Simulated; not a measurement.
Db3+, configuration [Rn] 5f14 7s2 (not the ground configuration). All-electron calculation, scalar-relativistic Kohn-Sham, PBEsol, spin-unpolarised, spherical densities, finite nucleus; Fermi nuclear charge, rms radius 5.96 fm (estimated from 0.836 A^(1/3) + 0.57 fm). Program: a radial shooting solver on a logarithmic mesh with Libxc functionals.

Normalised radial functions P(r) = r R(r), r in bohr:

r	5s	5d
0.001411	0.2840	0.0001
0.001928	0.3210	0.0003
0.002613	0.3499	0.0007
0.00357	0.3631	0.0016
0.004877	0.3465	0.0035
0.00661	0.2858	0.0075
0.00903	0.1623	0.0164
0.01224	-0.0231	0.0342
0.01672	-0.2579	0.0703
0.02284	-0.4649	0.1373
0.03096	-0.5156	0.2452
0.04229	-0.2806	0.3998
0.05731	0.2192	0.5510
0.0783	0.6881	0.5883
0.107	0.5589	0.3394
0.145	-0.2877	-0.2134
0.1981	-1.0204	-0.7617
0.2684	-0.4806	-0.6880
0.3667	1.0041	0.2055
0.501	1.7150	1.2002
0.679	1.1503	1.4000
0.9276	0.3733	0.8801
1.257	0.0603	0.3344
1.717	0.0038	0.0702
2.346	0.0001	0.0073
3.18	0.0000	0.0003
4.344	0.0000	0.0000
5.887	0.0000	0.0000
8.043	0.0000	0.0000

5s: eigenvalue -582.27 eV, 4 radial nodes at r = 0.0118, 0.0508, 0.133, 0.299 bohr, <r> = 0.515 bohr, 90 % of the charge inside 0.725 bohr. 5d: eigenvalue -212.71 eV, 2 radial nodes at r = 0.131, 0.346 bohr, <r> = 0.675 bohr, 90 % of the charge inside 0.977 bohr.

Run time: the calculation behind this took 0.14 s of wall time on one thread (processor not recorded).
